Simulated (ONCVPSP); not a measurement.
# Building the ONCV potential for Tm (PBEsol, scalar-relativistic).

```
Element                 : thulium
Generator               : ONCVPSP 4.0.1
Type                    : optimised norm-conserving Vanderbilt (ONCV)
Functional              : PBEsol
Relativity              : scalar-relativistic
Frozen core             : [Xe] 4f12
Valence charge          : 3
Reference configuration : 5d1 6s2
Partial waves           : 6s: rc 2.45 bohr, ncon 5, nbas 10, qcut 2.6 1/bohr, 2 projectors, debl 2.7 Ha; p scattering state at 0.09 Ha: rc 3.75 bohr, ncon 4, nbas 8, qcut 2.2 1/bohr, 2 projectors, debl 1.7 Ha; 5d: rc 3.45 bohr, ncon 5, nbas 10, qcut 3.8 1/bohr, 2 projectors, debl 3.3 Ha
Local potential         : polynomial inside 1.65 bohr (lpopt 5, dvloc0 0 Ha)
Core correction         : none
```

(1) Is a potential produced?

## Answers

(1) No. ONCVPSP 4.0.1 stopped with "optimize: ERROR ps0norm > uunorm, code will stop": the continuity conditions at rc already need more norm inside rc than the all-electron wave has, so norm conservation cannot be met. It happened in the s channel.

Cost: the ONCVPSP run behind this lasted 0.48 s of wall time on one thread (processor not recorded).
